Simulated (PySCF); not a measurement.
Constitutional and geometric isomers with formula C3H6S. Gas-phase values, no solvent. One relaxed conformer stands for each flexible species; it need not be the lowest. Strings in code marks are SMILES.

All values below come from ωB97X-D3(BJ)/def2-TZVP // PBE0-D3(BJ)/def2-TZVP run with PySCF 2.14.0. All candidates: neutral, multiplicity 1. Delta-SCF ions had no search for a lower state. Excitations are Tamm–Dancoff values on a coarser integration grid. The basis has no diffuse functions, so Rydberg states are missing or too high.

```yaml
S1 excitation (TDA): 5.67 eV
vertical ionisation energy (Delta-SCF): 9.32 eV
HOMO: -9.30 eV
```

**Question.** Identify which member has these values.
(A) `C1CSC1`
(B) `CC(C)=S`
(C) `C=CCS` (C–C–C–S torsion -119°, C–C–S–H torsion 57°)
(D) `C=C(C)S` (C–C–S–H torsion 0°)

**Answer.** C, `C=CCS` (C–C–C–S torsion -119°, C–C–S–H torsion 57°). The others give `C1CSC1`: 4.74 eV, 8.69 eV, -8.71 eV; `CC(C)=S`: 2.67 eV, 8.59 eV, -8.70 eV; `C=C(C)S` (C–C–S–H torsion 0°): 5.47 eV, 8.72 eV, -8.77 eV
